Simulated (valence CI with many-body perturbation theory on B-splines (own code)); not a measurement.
## E1 transitions of Lr90+

Level of theory: valence CI with perturbative core correlation (CI+MBPT): three valence electrons over a frozen Dirac-Fock core [Ne], a basis of 11 s, 11 p, 9 d, 7 f, 5 g, 2 h, 1 i functions for each j, with the one-electron correlation potential Σ1 (screened to all orders), the two-electron term Σ2, the three-electron term Σ3, Breit, model QED; selected single and double excitations, second order for the rest (own B-spline code, finite nucleus).

The last digits are not significant, and no measured levels were compared; by estimate large intervals hold to a few tenths of a per cent, small ones and those within an open d or f shell to about a per cent.

Lines 151 to 200 of 277 in falling wavelength, among levels below 42905 × 10³ cm⁻¹, chosen from the strongest by gf and those to the six lowest levels. Wavelengths and rates use the calculated energies. Electric multipoles are in the length gauge, E1 and E2 with the static RPA response of the core. Weak lines are less certain than strong ones. Lines between different terms over intervals too small for the method are left out, as are lines whose strength nearly cancels. The highest levels of a list are the least certain.

Levels are named by their leading jj configuration (3d3/2^4 stands for four electrons in 3d with j = 3/2), which in mixed levels can hold well under half, so a name can repeat and another be missing. Letters in brackets count levels of one name in rising energy.

| λ vac (Å) | Upper | Lower | A (s⁻¹) | S (a.u.) with core polarisation | S without |
| --- | --- | --- | --- | --- | --- |
| 5.591 | (3s 3p3/2 3d3/2) J=1/2 [b] | (3s^2 3d3/2) J=3/2 | 9.04e+13 | 1.56e-02 | 1.58e-02 |
| 5.587 | (3s 3p3/2 3d3/2) J=5/2 [a] | (3s 3p1/2 3p3/2) J=3/2 [a] | 7.70e+12 | 3.97e-03 | 4.02e-03 |
| 5.586 | (3s 3p3/2^2) J=1/2 | (3s^2 3p3/2) J=3/2 | 5.36e+13 | 9.22e-03 | 9.32e-03 |
| 5.585 | (3s 3p1/2 3p3/2) J=1/2 | (3s^2 3p1/2) J=1/2 | 7.32e+13 | 1.26e-02 | 1.27e-02 |
| 5.585 | (3s 3p3/2 3d3/2) J=5/2 [b] | (3s 3p1/2 3p3/2) J=3/2 [b] | 1.79e+13 | 9.23e-03 | 9.32e-03 |
| 5.582 | (3s 3d3/2^2) J=5/2 | (3s 3p1/2 3d3/2) J=3/2 [b] | 1.01e+14 | 5.22e-02 | 5.28e-02 |
| 5.580 | (3s 3d3/2 3d5/2) J=5/2 [a] | (3s 3p1/2 3d5/2) J=7/2 | 4.78e+12 | 2.46e-03 | 2.49e-03 |
| 5.579 | (3p1/2 3p3/2 3d3/2) J=3/2 [a] | (3s 3p1/2 3d3/2) J=3/2 [a] | 2.68e+13 | 9.20e-03 | 9.30e-03 |
| 5.578 | (3p1/2 3p3/2 3d3/2) J=3/2 [b] | (3s 3p1/2 3d3/2) J=1/2 | 5.78e+13 | 1.98e-02 | 2.00e-02 |
| 5.577 | (3p1/2 3p3/2 3d5/2) J=7/2 [b] | (3s 3p1/2 3d5/2) J=5/2 [a] | 2.00e+13 | 1.37e-02 | 1.39e-02 |
| 5.574 | (3s 3p3/2 3d5/2) J=3/2 [b] | (3s^2 3d5/2) J=5/2 | 6.75e+13 | 2.31e-02 | 2.33e-02 |
| 5.570 | (3s 3p3/2 3d3/2) J=3/2 [a] | (3s 3p1/2 3p3/2) J=5/2 | 8.25e+11 | 2.82e-04 | 2.85e-04 |
| 5.568 | (3s 3p3/2 3d5/2) J=5/2 [b] | (3s^2 3d5/2) J=5/2 | 6.28e+13 | 3.21e-02 | 3.24e-02 |
| 5.565 | (3s 3d3/2^2) J=3/2 | (3p1/2^2 3p3/2) J=3/2 | 2.17e+13 | 7.40e-03 | 7.49e-03 |
| 5.565 | (3p1/2 3p3/2 3d3/2) J=1/2 [a] | (3s 3p1/2 3d3/2) J=3/2 [a] | 4.96e+13 | 8.43e-03 | 8.52e-03 |
| 5.559 | (3s 3p3/2^2) J=3/2 | (3s^2 3p3/2) J=3/2 | 1.09e+14 | 3.69e-02 | 3.73e-02 |
| 5.552 | (3s 3p3/2 3d3/2) J=7/2 | (3s 3p1/2 3p3/2) J=5/2 | 4.00e+13 | 2.70e-02 | 2.74e-02 |
| 5.551 | (3p1/2 3p3/2 3d3/2) J=5/2 [b] | (3p1/2^2 3p3/2) J=3/2 | 1.84e+13 | 9.30e-03 | 9.42e-03 |
| 5.550 | (3s 3d3/2 3d5/2) J=7/2 [a] | (3s 3p1/2 3d5/2) J=7/2 | 3.74e+13 | 2.53e-02 | 2.56e-02 |
| 5.548 | (3p1/2 3p3/2 3d5/2) J=5/2 [b] | (3s 3p1/2 3d5/2) J=5/2 [a] | 1.30e+13 | 6.57e-03 | 6.64e-03 |
| 5.544 | (3s 3p3/2 3d3/2) J=3/2 [b] | (3s 3p1/2 3p3/2) J=1/2 | 4.05e+13 | 1.36e-02 | 1.38e-02 |
| 5.544 | (3p1/2 3p3/2^2) J=3/2 | (3s 3p1/2 3p3/2) J=3/2 [a] | 6.86e+12 | 2.31e-03 | 2.33e-03 |
| 5.544 | (3p1/2 3p3/2 3d3/2) J=5/2 [b] | (3s 3p1/2 3d3/2) J=5/2 | 2.46e+13 | 1.24e-02 | 1.25e-02 |
| 5.535 | (3p1/2 3p3/2 3d3/2) J=1/2 [b] | (3p1/2^2 3p3/2) J=3/2 | 3.60e+13 | 6.02e-03 | 6.09e-03 |
| 5.531 | (3s 3p3/2 3d3/2) J=5/2 [b] | (3s 3p1/2 3p3/2) J=5/2 | 5.34e+13 | 2.67e-02 | 2.71e-02 |
| 5.526 | (3s 3p1/2 3d3/2) J=1/2 | (3s 3p1/2^2) J=1/2 | 5.52e+13 | 9.19e-03 | 9.30e-03 |
| 5.522 | (3s 3d3/2 3d5/2) J=5/2 [b] | (3s 3p1/2 3d5/2) J=3/2 | 2.93e+13 | 1.46e-02 | 1.48e-02 |
| 5.519 | (3s 3d3/2 3d5/2) J=5/2 [a] | (3s 3p1/2 3d5/2) J=5/2 [a] | 4.00e+13 | 1.99e-02 | 2.01e-02 |
| 5.518 | (3p1/2 3d3/2^2) J=1/2 | (3p1/2^2 3d3/2) J=3/2 | 4.23e+13 | 7.01e-03 | 7.09e-03 |
| 5.515 | (3s 3d3/2^2) J=1/2 | (3s 3p1/2 3d3/2) J=3/2 [b] | 7.29e+13 | 1.21e-02 | 1.22e-02 |
| 5.514 | (3s 3d3/2 3d5/2) J=7/2 [b] | (3s 3p1/2 3d5/2) J=5/2 [b] | 5.85e+13 | 3.88e-02 | 3.92e-02 |
| 5.513 | (3p1/2 3d3/2^2) J=3/2 | (3p1/2^2 3d3/2) J=3/2 | 8.28e+13 | 2.74e-02 | 2.77e-02 |
| 5.512 | (3s 3d3/2 3d5/2) J=5/2 [b] | (3s 3p1/2 3d5/2) J=5/2 [b] | 4.21e+13 | 2.09e-02 | 2.11e-02 |
| 5.507 | (3s 3p3/2 3d3/2) J=1/2 [a] | (3s 3p1/2 3p3/2) J=3/2 [a] | 4.16e+13 | 6.86e-03 | 6.95e-03 |
| 5.501 | (3s 3d3/2 3d5/2) J=9/2 | (3s 3p1/2 3d5/2) J=7/2 | 7.48e+13 | 6.15e-02 | 6.22e-02 |
| 5.498 | (3s 3p3/2 3d3/2) J=3/2 [a] | (3s 3p1/2 3p3/2) J=3/2 [a] | 7.93e+13 | 2.60e-02 | 2.63e-02 |
| 5.496 | (3p1/2 3p3/2 3d5/2) J=3/2 [b] | (3s 3p1/2 3d5/2) J=5/2 [a] | 1.83e+13 | 5.98e-03 | 6.05e-03 |
| 5.493 | (3s 3d3/2 3d5/2) J=3/2 [a] | (3s 3p1/2 3d5/2) J=5/2 [a] | 3.21e+13 | 1.05e-02 | 1.06e-02 |
| 5.492 | (3s 3d3/2 3d5/2) J=3/2 [b] | (3s 3p1/2 3d5/2) J=3/2 | 5.22e+13 | 1.71e-02 | 1.73e-02 |
| 5.490 | (3s 3d3/2 3d5/2) J=7/2 [a] | (3s 3p1/2 3d5/2) J=5/2 [a] | 1.27e+13 | 8.32e-03 | 8.42e-03 |
| 5.483 | (3s 3p3/2 3d3/2) J=3/2 [b] | (3s 3p1/2 3p3/2) J=3/2 [b] | 6.07e+13 | 1.97e-02 | 2.00e-02 |
| 5.482 | (3s 3d3/2 3d5/2) J=3/2 [b] | (3s 3p1/2 3d5/2) J=5/2 [b] | 3.14e+13 | 1.02e-02 | 1.03e-02 |
| 5.481 | (3s 3d3/2^2) J=3/2 | (3s 3p1/2 3d3/2) J=3/2 [a] | 5.18e+13 | 1.68e-02 | 1.70e-02 |
| 5.475 | (3s 3d3/2 3d5/2) J=7/2 [b] | (3s 3p1/2 3d5/2) J=7/2 | 1.17e+13 | 7.59e-03 | 7.68e-03 |
| 5.474 | (3s 3d3/2 3d5/2) J=5/2 [b] | (3s 3p1/2 3d5/2) J=7/2 | 4.86e+12 | 2.36e-03 | 2.39e-03 |
| 5.473 | (3p1/2 3p3/2 3d3/2) J=3/2 [b] | (3p1/2^2 3p3/2) J=3/2 | 5.24e+13 | 1.69e-02 | 1.71e-02 |
| 5.472 | (3p1/2 3p3/2^2) J=1/2 | (3s 3p1/2 3p3/2) J=3/2 [a] | 3.99e+09 | 6.45e-07 | 6.72e-07 |
| 5.471 | (3s 3p1/2 3d3/2) J=3/2 [b] | (3s 3p1/2^2) J=1/2 | 1.04e+14 | 3.36e-02 | 3.40e-02 |
| 5.470 | (3s 3p3/2 3d3/2) J=1/2 [b] | (3s 3p1/2 3p3/2) J=1/2 | 6.77e+13 | 1.09e-02 | 1.11e-02 |
| 5.464 | (3s^2 3d3/2) J=3/2 | (3s^2 3p1/2) J=1/2 | 1.06e+14 | 3.42e-02 | 3.46e-02 |

Time and hardware: the run behind this took 1.7 min of wall time on one thread of Arm Neoverse V1. The host was shared, so the time is rough.
